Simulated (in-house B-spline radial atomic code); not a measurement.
Radial electron density of the neptunium ion Np⁴²⁺, [Kr] 4d10 4f5. Level of theory: scalar-relativistic (X2C) TPSSh, spin-polarised, spherical fractional occupations, exact exchange averaged over the configuration, Fermi nucleus of rms radius 5.74355 fm; calculated with an all-electron radial atomic-structure program (B-spline basis).

One-electron X2C: radii and densities carry no picture-change correction, so inner-shell <1/r> comes out high (for 1s by about 2 % at Z = 33, 5 % at 54, 10 % at 75, 30 % at 118) and <r> low.

Columns: r (bohr), 4πr²n(r) (electrons per bohr), bar.

```
0.000215     6.76 ##
0.000258    8.489 ##
 0.00031    10.62 ###
0.000372    13.19 ###
0.000446     16.3 ####
0.000535    20.08 #####
0.000642    24.63 ######
0.000771     30.1 #######
0.000925    36.56 #########
 0.00111    44.16 ###########
 0.00133    52.89 #############
  0.0016    63.08 ###############
 0.00192    74.31 ##################
  0.0023    86.41 #####################
 0.00276    99.24 ########################
 0.00332    112.3 ###########################
 0.00398    124.2 ##############################
 0.00477    134.4 ################################
 0.00573    141.5 ##################################
 0.00688    144.6 ###################################
 0.00825    142.9 ##################################
  0.0099    136.9 #################################
  0.0119    128.1 ###############################
  0.0143    120.2 #############################
  0.0171    117.3 ############################
  0.0205      123 ##############################
  0.0246    138.4 #################################
  0.0296      160 ######################################
  0.0355      178 ###########################################
  0.0426      183 ############################################
  0.0511    171.8 #########################################
  0.0613      153 #####################################
  0.0736    143.5 ##################################
  0.0883    153.2 #####################################
   0.106    169.8 #########################################
   0.127    167.3 ########################################
   0.153      135 ################################
   0.183    98.73 ########################
    0.22    87.09 #####################
   0.264    96.82 #######################
   0.317    95.04 #######################
    0.38    67.69 ################
   0.456    32.72 ########
   0.547    10.31 ##
   0.656    2.013 
   0.788   0.2241 
   0.945  0.01322 
    1.13 0.0004166
```

On this grid the curve has 4 maxima, near 0.00688, 0.0426, 0.106, 0.264 bohr.

The 4d down radial function P(r) = rR(r), positive near the nucleus:

```json
{"r (bohr)": "0.00398", "P": "0.002897"}
{"r (bohr)": "0.00573", "P": "0.007337"}
{"r (bohr)": "0.00825", "P": "0.0184"}
{"r (bohr)": "0.0119", "P": "0.04536"}
{"r (bohr)": "0.0171", "P": "0.1067"}
{"r (bohr)": "0.0246", "P": "0.2373"}
{"r (bohr)": "0.0355", "P": "0.4844"}
{"r (bohr)": "0.0511", "P": "0.8542"}
{"r (bohr)": "0.0736", "P": "1.206"}
{"r (bohr)": "0.106", "P": "1.129"}
{"r (bohr)": "0.153", "P": "0.1678"}
{"r (bohr)": "0.22", "P": "-1.321"}
{"r (bohr)": "0.317", "P": "-2"}
{"r (bohr)": "0.456", "P": "-1.263"}
{"r (bohr)": "0.656", "P": "-0.3284"}
{"r (bohr)": "0.945", "P": "-0.02597"}
```

Timing: the run behind this needed 0.97 s of wall time on one thread (processor not recorded).
